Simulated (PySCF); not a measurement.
Na$_{2}$, charge +1, doublet, at a GFN2-xTB geometry (such geometries of metal compounds can be far from the true shape) (a state made from the parent by changing its charge; the spin is typed, not shown lowest).

Input for PySCF:
```python
from pyscf import gto, scf, dft

mol = gto.M(
    atom='''
Na   -0.000000   -0.000000   -1.650642
Na    0.000000    0.000000    1.650642
''',
    basis='pcseg-0',
    charge=1,
    spin=1,
    verbose=4,
    max_memory=1800,
)

mf = dft.UKS(mol)
mf.xc = 'b3lyp'
mf = mf.density_fit(auxbasis='def2-universal-jkfit')
mf.kernel()
```

What is the computed number of basis functions (DF-B3LYP/pcseg-0 run with PySCF)?

20

What is the computed total energy (DF-B3LYP/pcseg-0)?

-324.0276 Eh

What <S^2> does DF-B3LYP/pcseg-0 give?

0.750

These values belong to the state on which the SCF converged, which isn't shown to be the lowest.
